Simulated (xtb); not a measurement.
Intended: CdS (SMILES [S]=[Cd]), singlet, geometry from GFN2-xTB (such geometries of metal compounds can be far from the true shape), xtb 6.7.1 with GFN2-xTB with ALPB(water).

Here is a job for xtb.
```
$ xtb mol.xyz --gfn 2 --chrg 0 --uhf 0 --alpb water --json

# file mol.xyz
2

Cd   -0.00000000   -0.00000000   -0.55920001
S     0.00000000    0.00000000
```

Output, abridged:

```
########################################################################
[ERROR] Program stopped due to fatal error
-2- reading geometry input 'mol.xyz' failed
-1- Error: Could not parse coordinates from xyz file
 --> mol.xyz:4:31
  |
4 | S     0.00000000    0.00000000
  |                               ^ expected real value
  |
########################################################################
```

Question: Why isn't this the intended calculation, and what should change?

Answer: The z coordinate of atom 2 was lost. The program stops before any SCF cycle: `-1- Error: Could not parse coordinates from xyz file`. Mend: give three coordinates.
```diff
-S     0.00000000    0.00000000
+S      0.00000000     0.00000000     1.67760003
```
The mended run converges to -3.80986 Eh.
